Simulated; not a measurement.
Values are calculated unless marked as measured or tabulated.
Task: All-electron atom: Md I in [Rn] 5f13 7s2 (the NIST ground configuration). Code: a radial shooting solver on a logarithmic mesh with Libxc functionals. Model: Dirac Kohn-Sham, PBE, spin-unpolarised, spherical densities, point nucleus; open shells fill j = l - 1/2 first. Some entries of the table are withheld. Estimate them.

orbital,occ.,eigenvalue (eV),<1/r> (bohr^-1),r(max) (bohr)
1s1/2,2,-146241.8,148.2,0.006739
2s1/2,2,-28329.19,38.27,0.04172
2p1/2,2,-27375.51,(1),0.02889
2p3/2,4,-21205.33,(2),0.03909
3s1/2,2,-7352.837,13.71,0.1186
3p1/2,2,-6923.444,13.57,0.1092
3p3/2,4,-5466.929,10.21,0.1292
3d3/2,4,(3),10.11,0.09856
3d5/2,6,(4),9.508,0.1037
4s1/2,2,-1968.478,5.869,(5)
4p1/2,2,(6),5.742,0.2582
4p3/2,4,(7),4.593,0.2959
4d3/2,4,-1069.865,4.421,0.2824
4d5/2,6,-999.9463,4.209,0.2927
4f5/2,6,-599.8835,3.973,0.2438
4f7/2,8,-580.3459,3.894,0.2482
5s1/2,2,-452.5748,2.665,0.5337
5p1/2,2,-370.8529,2.547,(8)
5p3/2,4,-267.1804,2.104,(9)
5d3/2,4,-149.8210,(10),0.6539
5d5/2,6,-134.5916,(11),0.6771
6s1/2,2,-61.5848,1.100,1.119
6p1/2,2,-37.4193,0.9707,1.213
6p3/2,4,-21.8907,0.7705,1.440
5f5/2,6,-6.3760,1.264,0.7971
5f7/2,7,-4.2413,1.217,0.8147
7s1/2,2,-4.1057,0.3294,3.152

Result: 
(1) 2p1/2 <1/r> (bohr^-1): 38.06
(2) 2p3/2 <1/r> (bohr^-1): 25.41
(3) 3d3/2 eigenvalue (eV): -4821.253
(4) 3d5/2 eigenvalue (eV): -4544.312
(5) 4s1/2 r(max) (bohr): 0.2629
(6) 4p1/2 eigenvalue (eV): -1770.630
(7) 4p3/2 eigenvalue (eV): -1373.454
(8) 5p1/2 r(max) (bohr): 0.5445
(9) 5p3/2 r(max) (bohr): 0.6192
(10) 5d3/2 <1/r> (bohr^-1): 1.885
(11) 5d5/2 <1/r> (bohr^-1): 1.798

The calculation behind this took 0.31 s (wall time) on one thread (processor not recorded).
